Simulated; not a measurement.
Values are calculated unless marked as measured or tabulated.
Db II, 104 electrons, occupied as [Rn] 5f14 6d(up 1.5, down 1.5) 7s(up 1, down 0) (fractional occupations, a model configuration). Level of theory: scalar-relativistic Kohn-Sham, r2SCAN, spin-polarised, spherical densities, finite nucleus; meta-GGA in the generalised Kohn-Sham scheme; Fermi nuclear charge, rms radius 5.96 fm (estimated from 0.836 A^(1/3) + 0.57 fm) (a radial shooting solver on a logarithmic mesh with Libxc functionals).

Normalised radial functions P(r) = r R(r), r in bohr:

r,6p down,7s up
0.001965,0.0113,0.0502
0.00315,0.0230,0.0560
0.00505,0.0452,0.0530
0.008097,0.0841,0.0330
0.01298,0.1408,-0.0104
0.02081,0.1916,-0.0642
0.03336,0.1600,-0.0754
0.05349,-0.0419,0.0159
0.08507,-0.2607,0.1130
0.1364,-0.0333,-0.0216
0.2187,0.3673,-0.1437
0.3505,-0.1800,0.1595
0.562,-0.4317,0.0450
0.901,0.6434,-0.3331
1.444,0.9429,0.1288
2.316,0.3612,0.6595
3.713,0.0424,0.4917
5.952,0.0010,0.1112
9.542,0.0000,0.0054

6p down: eigenvalue -45.231 eV, 4 radial nodes at r = 0.0497, 0.141, 0.317, 0.696 bohr, <r> = 1.41 bohr, 90 % of the charge inside 2.03 bohr. 7s up: eigenvalue -13.351 eV, 6 radial nodes at r = 0.0118, 0.0505, 0.131, 0.283, 0.586, 1.33 bohr, <r> = 2.94 bohr, 90 % of the charge inside 4.24 bohr.

Timing: the run behind this took 0.28 s (wall time) on one thread (processor not recorded).
